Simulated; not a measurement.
Reactions of CH6ClNSi (`N[SiH2]CCl`).

Calculated with an electronic-structure code (gas phase, PBE0-D4/def2-TZVP geometries, no zero-point term in ΔE). CCSD(T)/CBS is the MP2 limit (def2-TZVPP, def2-QZVPP) plus CCSD(T) − MP2 in def2-TZVPP, frozen cores. This one scheme is used for every species. Functionals use def2-TZVPP. Elements past krypton have def2 core potentials. For Sb outer-core shells are correlated without core-valence functions, which leaves a few kJ/mol of doubt a bond. One conformer a species, not always the lowest.

```
                                                   reaction  MP2/CBS(def2) (kJ/mol)  PBE0-D4 (kJ/mol)  HF/CBS(def2) (kJ/mol)
                     `N[SiH2]CCl` + NH₃ → `NC[SiH2]N` + HCl                      27                21                     22
`N[SiH2]CCl` + `CC(C)C(N)=O` → `NC(=O)[SiH2]CCl` + `CC(C)N`                     124               112                    128
              `N[SiH2]CCl` + `CBC` → `CB(C)[SiH2]N` + `CCl`                      34                20                     35
           `N[SiH2]CCl` + stibine → `ClC[SiH2][SbH2]` + NH₃                       7                 8                     40
                            `N[SiH2]CCl` → `CCl` + `N[SiH]`                     170               159                    141
   `N[SiH2]CCl` + `O=CO[SiH3]` → `N[SiH](C=O)CCl` + silanol                      41                49                     57
                   `N[SiH2]CCl` + HCl → `ClC[SiH2]Cl` + NH₃                     -52               -51                    -48
  `N[SiH2]CCl` + `N[SiH](O)F` → `N[SiH2]O[SiH](N)F` + `CCl`                    -130              -123                   -149
                               `N[SiH2]CCl` → `C[SiH](N)Cl`                    -199              -192                   -194
  `N[SiH2]CCl` + `N[SiH](O)O` → `N[SiH2]O[SiH](N)O` + `CCl`                    -132              -127                   -145
```

Q: Give the CCSD(T)/CBS values in the same order. (Best estimate.)

A: The calculation gave: 24, 118, 28, 12, 154, 40, -49, -130, -192, -132 kJ/mol.

Largest T1 diagnostic: 0.016, for `O=CO[SiH3]`.

Wall-clock times of runs on species here (2 to 15 atoms): PBE0-D4/def2-TZVPP single point (22 runs), 0.2 to 7.5 s each on 2 to 4 threads, plus one NVIDIA H100 GPU for 5 of the runs; PBE0-D4/def2-TZVP vibrational analysis (16 runs), 1.5 s to 4 min each on 2 to 4 threads, plus one NVIDIA H100 GPU for 2 of the runs. They ran on various AMD EPYC, Arm Neoverse and Intel Xeon processors (where recorded). Some hosts and some GPUs were shared with other jobs. The program was a development build.
